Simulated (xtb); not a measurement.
Someone meant to run xtb with GFN2-xTB on acetone (C3H6O), singlet, at a GFN2-xTB geometry.

Here is a job for xtb.
```
$ xtb mol.xyz --gfn 2 --chrg 0 --uhf 0 --json

# file mol.xyz
10

O    -0.00202356    0.00502782    1.40163302
C    -0.00028613    0.00071094    0.19819253
C    -0.00598572    1.26596943   -0.62421820
C     0.00777494   -1.27041500   -0.61510003
H     0.00018810    2.13672408    0.02569315
H    -0.00028442   -2.13648476    0.04102096
H    -0.89240581    1.29081337   -1.25420279
H     0.86770223    1.28962202   -1.27163889
Hh     0.89601009   -1.29976872   -1.24232811
H    -0.86404026   -1.29872071   -1.26485435
```

It wrote (shortened):

```
########################################################################
[ERROR] Program stopped due to fatal error
-2- reading geometry input 'mol.xyz' failed
-1- Error: Cannot map symbol to atomic number
  --> mol.xyz:11:1-2
   |
11 | Hh     0.89601009   -1.29976872   -1.24232811
   | ^^ unknown element
   |
########################################################################
```

Question: Why isn't this the intended calculation, and what should change?

Answer: The element symbol of atom 9 was typed as Hh. The program stops before any SCF cycle: `-1- Error: Cannot map symbol to atomic number`. Mend: type H.
```diff
-Hh     0.89601009   -1.29976872   -1.24232811
+H      0.89601009    -1.29976872    -1.24232811
```
The mended run converges to -13.53414 Eh.
